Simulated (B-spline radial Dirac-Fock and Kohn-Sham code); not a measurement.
## Form factor and incoherent scattering function of Bh¹⁰¹⁺

System: the Bh¹⁰¹⁺ ion, 1s2 2s2 2p2 (predicted ground configuration).

Level of theory: relativistic Hartree-Fock (Dirac-Fock) wave functions, averaged over the configuration; a radial B-spline solver. f₀ is the Fourier transform of the spherical electron density, S the Waller-Hartree incoherent function, and s = sin θ/λ.

```
s (Å⁻¹)     f₀      S
      0  6.000  0.000
   0.05  6.000  0.000
    0.1  5.999  0.001
   0.15  5.998  0.002
    0.2  5.997  0.004
   0.25  5.996  0.006
    0.3  5.994  0.009
   0.35  5.992  0.012
    0.4  5.989  0.016
   0.45  5.986  0.020
    0.5  5.983  0.025
    0.6  5.976  0.036
    0.7  5.967  0.049
    0.8  5.957  0.064
    0.9  5.946  0.080
      1  5.934  0.099
    1.1  5.920  0.119
    1.2  5.905  0.141
    1.4  5.871  0.191
    1.6  5.832  0.248
    1.8  5.789  0.311
      2  5.741  0.380
    2.5  5.604  0.576
      3  5.443  0.800
    3.5  5.263  1.045
      4  5.067  1.304
      5  4.646  1.833
      6  4.211  2.342
```

f₀ starts at the number of electrons, 6. The sum of ⟨r²⟩ over the electrons is 0.009099 bohr².

Values without a named source are computed, but for edge energies of neutral atoms, which are taken from tables.
